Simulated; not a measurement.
Exchange energies: the exact (Fock) value of the Kohn-Sham orbitals and density-functional approximations, as 100 (|E| - |E exact|)/|E exact|, negative where the magnitude is too small. Species: Cn [Rn] 5f14 6d10 7s2; Cs [Xe] 6s1. Calculated with a radial shooting solver on a logarithmic mesh with Libxc functionals: non-relativistic Kohn-Sham, PBE, spin-polarised, spherical densities, point nucleus. Every spin shell is full or empty, so the densities are truly spherical. Functionals are evaluated on that one density, not self-consistently.

\begin{tabular}{lrr}
functional & Cn & Cs \\ \hline
exact (hartree) & -595.266 & -184.037 \\
LDA & -3.28 & -4.69 \\
revPBE & -0.29 & -0.31 \\
WC & -0.56 & -0.84 \\
TPSS & -0.52 & -0.33 \\
revTPSS & -0.90 & -0.94 \\
SCAN & -0.06 & +0.14 \\
MS2 & -0.71 & -0.62 \\
TASK & -1.62 & -2.21 \\
\end{tabular}

Run times: of two timed runs behind this, the shorter took 0.24 s of wall time and the longer 0.33 s, on one thread (processor not recorded).
